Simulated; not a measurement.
Program: an electronic-structure code.

Input:

```yaml
crystal:
  periodic: [false, false, false]
  atoms:
    - { symbol: C, position_ang: [-0.4591, 1.1993, 0.0847] }
    - { symbol: Si, position_ang: [-0.8749, -0.5722, -0.3981] }
    - { symbol: Si, position_ang: [1.2258, -0.82, 0.2156] }
    - { symbol: S, position_ang: [0.7315, 0.8533, 1.4577] }
    - { symbol: H, position_ang: [-0.0401, 1.8121, -0.7535] }
    - { symbol: H, position_ang: [-1.4015, 1.7999, 0.3995] }
    - { symbol: H, position_ang: [-1.8708, -1.2178, 0.4731] }
    - { symbol: H, position_ang: [-1.1311, -0.7386, -1.8536] }
    - { symbol: H, position_ang: [2.2937, -0.3635, -0.7043] }
    - { symbol: H, position_ang: [1.6096, -2.0038, 1.0818] }
magnetization:
  spin_polarized: true
  initial_magnetization: 1
basis:
  gaussian: { orbitals: cc-pVDZ }
hamiltonian:
  xc: pbe0
  dispersion: d4
neb:
  order_check: false
  images: 5
  f_tol: 0.03
  max_iterations: 8
  final_atoms:
    - { symbol: C, position_ang: [-0.4591, 1.1993, 0.0847] }
    - { symbol: Si, position_ang: [-0.8749, -0.5722, -0.3981] }
    - { symbol: Si, position_ang: [1.2258, -0.82, 0.2156] }
    - { symbol: S, position_ang: [0.7315, 0.8533, 1.4577] }
    - { symbol: H, position_ang: [0.95759, 1.9401, 2.27755] }
    - { symbol: H, position_ang: [-1.4015, 1.7999, 0.3995] }
    - { symbol: H, position_ang: [-1.8708, -1.2178, 0.4731] }
    - { symbol: H, position_ang: [-1.1311, -0.7386, -1.8536] }
    - { symbol: H, position_ang: [2.2937, -0.3635, -0.7043] }
    - { symbol: H, position_ang: [1.6096, -2.0038, 1.0818] }
  initial_path:
    images:
      - { positions_ang: [[-0.4591, 1.1993, 0.0847], [-0.8749, -0.5722, -0.3981], [1.2258, -0.82, 0.2156], [0.7315, 0.8533, 1.4577], [-0.0401, 1.8121, -0.7535], [-1.4015, 1.7999, 0.3995], [-1.8708, -1.2178, 0.4731], [-1.1311, -0.7386, -1.8536], [2.2937, -0.3635, -0.7043], [1.6096, -2.0038, 1.0818]] }
      - { positions_ang: [[-0.49135301, 1.17191963, -0.0065307], [-0.89549882, -0.61850514, -0.4076814], [1.21355437, -0.82254394, 0.18958405], [0.71705517, 0.89516533, 1.36287796], [0.13177747, 1.98863116, -0.41914496], [-1.43572661, 1.77673627, 0.29311926], [-1.87552178, -1.23295784, 0.50031429], [-1.16584398, -0.84874535, -1.84877267], [2.26681593, -0.39815924, -0.75979818], [1.61784128, -1.96284087, 1.09893234]] }
      - { positions_ang: [[-0.52360602, 1.14453926, -0.0977614], [-0.91609764, -0.66481028, -0.41726279], [1.20130873, -0.82508788, 0.1635681], [0.70261034, 0.93703065, 1.26805593], [0.30365493, 2.16516232, -0.08478992], [-1.46995322, 1.75357253, 0.18673853], [-1.88024356, -1.24811569, 0.52752858], [-1.20058797, -0.95889071, -1.84394533], [2.23993186, -0.43281848, -0.81529637], [1.62608255, -1.92188173, 1.11606469]] }
      - { positions_ang: [[-0.55585903, 1.11715889, -0.18899211], [-0.93669647, -0.71111542, -0.42684419], [1.1890631, -0.82763182, 0.13755214], [0.68816551, 0.97889598, 1.17323389], [0.4755324, 2.34169348, 0.24956512], [-1.50417983, 1.7304088, 0.08035779], [-1.88496534, -1.26327353, 0.55474288], [-1.23533195, -1.06903606, -1.839118], [2.21304778, -0.46747772, -0.87079455], [1.63432383, -1.8809226, 1.13319703]] }
      - { positions_ang: [[-0.52360602, 1.14453926, -0.0977614], [-0.91609764, -0.66481028, -0.41726279], [1.20130873, -0.82508788, 0.1635681], [0.70261034, 0.93703065, 1.26805593], [0.63621826, 2.20782899, 0.92556008], [-1.46995322, 1.75357253, 0.18673853], [-1.88024356, -1.24811569, 0.52752858], [-1.20058797, -0.95889071, -1.84394533], [2.23993186, -0.43281848, -0.81529637], [1.62608255, -1.92188173, 1.11606469]] }
      - { positions_ang: [[-0.49135301, 1.17191963, -0.0065307], [-0.89549882, -0.61850514, -0.4076814], [1.21355437, -0.82254394, 0.18958405], [0.71705517, 0.89516533, 1.36287796], [0.79690413, 2.07396449, 1.60155504], [-1.43572661, 1.77673627, 0.29311926], [-1.87552178, -1.23295784, 0.50031429], [-1.16584398, -0.84874535, -1.84877267], [2.26681593, -0.39815924, -0.75979818], [1.61784128, -1.96284087, 1.09893234]] }
      - { positions_ang: [[-0.4591, 1.1993, 0.0847], [-0.8749, -0.5722, -0.3981], [1.2258, -0.82, 0.2156], [0.7315, 0.8533, 1.4577], [0.95759, 1.9401, 2.27755], [-1.4015, 1.7999, 0.3995], [-1.8708, -1.2178, 0.4731], [-1.1311, -0.7386, -1.8536], [2.2937, -0.3635, -0.7043], [1.6096, -2.0038, 1.0818]] }
```

Run as:

```bash
$ dft run input.yaml --threads 2 --pin off --max-ram 3072MiB --backend cpu --events-out ev --progress --plain --runs-dir out
```

Question: Does this input run?

Answer: The input was rejected before any iteration.

```
Error: a molecule whose nuclei and cores have a total charge of 56 cannot have a net charge of 0 together with 1 unpaired electrons
```

Run time: the PBE0-D4/cc-pVDZ path search behind this (10 atoms in its input) lasted 0.03 s of wall time on 2 threads of Arm Neoverse V1. The host was shared, and the program was a development build.
